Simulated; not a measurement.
Isolated molecules relaxed with PBE0-D4/def2-TZVP; ΔE leaves out vibrations. CCSD(T)/CBS is the MP2 limit (def2-TZVPP, def2-QZVPP) plus CCSD(T) − MP2 in def2-TZVPP, frozen cores. Functionals use def2-TZVPP. B3LYP here is the variant with VWN-RPA as its local correlation; programs differ in this. For Br outer-core shells are correlated without core-valence functions, which leaves a few kJ/mol of doubt a bond. Scalar relativity is left out up to krypton. Each species was taken in one conformer, which may not be the lowest.

`C[O][Al]([SH])[Br]` + `CBN` → `[SH][AlH][Br]` + `COB(C)N`  (redistribution)

| species | B3LYP-D4 energy (Eh) |
| --- | --- |
| `C[O][Al]([SH])[Br]` | -3330.83130 |
| `CBN` | -121.43694 |
| `[SH][AlH][Br]` | -3216.18606 |
| `COB(C)N` | -236.07448 |

(1) Work out ΔE.

Largest T1 diagnostic among the species: 0.011.

Answers

(1) ΔE = (-3216.18606) + (-236.07448) − (-3330.83130) − (-121.43694) = 0.00770 Eh = +20.2 kJ/mol. CCSD(T)/CBS gives +19.5 kJ/mol.

Wall times of runs on species here (5 to 13 atoms): PBE0-D4/def2-TZVPP single point (4 runs), 1.8 to 12 s each; PBE0-D4/def2-TZVP vibrational analysis (3 runs), 40 s to 2.3 min each. They ran on 2 to 4 threads of AMD EPYC 7R13 (where recorded). Some hosts were shared, and the program was a development build.
